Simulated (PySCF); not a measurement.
Metal–ligand bonds in Zn(CH3)1–Y. All species are isolated molecules in the gas phase. One relaxed conformer stands for each flexible species; it need not be the lowest. Multiplicities are imposed; where one is given, others were not computed. Strings in code marks are SMILES.

The charge on the central atom (meta-Löwdin) from two functionals at the same geometries (PBE-D3(BJ)/def2-SVP), both in PySCF: PBE-D3(BJ)/def2-TZVP and B3LYP-D3(BJ)/def2-TZVP. B3LYP has the VWN-RPA correlation part, as in Gaussian. 

| species | PBE-D3(BJ)/def2-TZVP (e) | B3LYP-D3(BJ)/def2-TZVP (e) |
|---|---|---|
| ligand removed as a radical ([Zn(CH3)]) | 0.46 | 0.47 |
| Y = Cl ([Zn(CH3)(Cl)]) | 1.07 | 1.10 |
| Y = F | 1.14 | 1.18 |
| Y = OCH3 ([Zn(CH3)(OCH3)]) | 1.10 | 1.14 |

Over these rows, drawn at random from the members with no instability flagged (it was tested for open shells, ions and some series alone), PBE minus B3LYP-D3(BJ): mean -0.03 e, from -0.04 e to -0.01 e.
